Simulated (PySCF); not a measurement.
Ga(F)2(Cl)(OH2) (ClF2GaH2O), SMILES O.[F][Ga]([F])[Cl] (of its parts, which are bonded in the computed structure), neutral, multiplicity 1.

Geometry optimised at r2SCAN-D4/def2-SVP. The structure was generated by enumeration; whether it is a known compound was not checked.

These are r2SCAN-D4/def2-SVP (PySCF) values and carry that method's errors.

Frequencies are harmonic and unscaled.

```csv
mode,ν (cm⁻¹),IR (km/mol),Raman (Å⁴/amu),depolarisation,moving atoms (share of kinetic energy)
1,104,0.1,0.1,0.75,"F 42 %, O 34 %, H 16 %, Ga 8 %"
2,110,6.4,0.8,0.73,"O 47 %, Cl 23 %, H 11 %, Ga 10 %, F 9 %"
3,141,1.0,1.5,0.75,"F 46 %, Cl 29 %, Ga 19 %"
4,183,39.9,1.2,0.67,"F 77 %, Ga 13 %"
5,202,84.4,0.4,0.72,"F 56 %, Ga 30 %"
6,259,78.3,1.2,0.75,H 92 %
7,366,13.4,1.3,0.06,"O 71 %, Ga 17 %, H 9 %"
8,430,57.1,4.6,0.21,"Cl 66 %, Ga 24 %"
9,581,252.7,2.4,0.07,"H 72 %, O 18 %"
10,659,1.1,2.4,0.75,"H 68 %, F 20 %, O 10 %"
11,683,88.1,4.3,0.04,"F 78 %, Ga 18 %"
12,731,86.6,1.0,0.75,"F 55 %, Ga 26 %, H 17 %"
13,1605,84.8,4.3,0.69,H 93 %
14,3718,90.1,65.7,0.08,H 96 %
15,3814,184.0,25.3,0.75,H 93 %
```
